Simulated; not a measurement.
Values are calculated unless marked as measured or tabulated.
Pt32+, configuration [Kr] 4d10. Code: a radial shooting solver on a logarithmic mesh with Libxc functionals. Model: Dirac Kohn-Sham, LDA (Slater exchange, Perdew-Wang correlation), spin-unpolarised, spherical densities, finite nucleus; Fermi nuclear charge, rms radius 5.427 fm.

Normalised radial functions P(r) = r R(r) (large component), r in bohr:

```
   r/bohr * 4f7/2 (the largest magnitude, 1.7, reaches the edge; | marks zero)
 0.001046 *
 0.001499 *
 0.002165 *
 0.003104 *
 0.004485 *
 0.006428 *
 0.009213 *
  0.01331 *
  0.01908 *
  0.02757 *
  0.03951 |*
  0.05709 | *
  0.08183 |     *
   0.1182 |              *
   0.1695 |                             *
   0.2448 |                                               *
   0.3509 |                                                      *
   0.5071 |                                        *
   0.7268 |                *
     1.05 |  *
```

4f7/2 (empty): eigenvalue -1153.1 eV, 0 radial nodes, <r> = 0.392 bohr, 90 % of the charge inside 0.588 bohr.

The calculation behind this needed 0.12 s of wall time on one thread (processor not recorded).
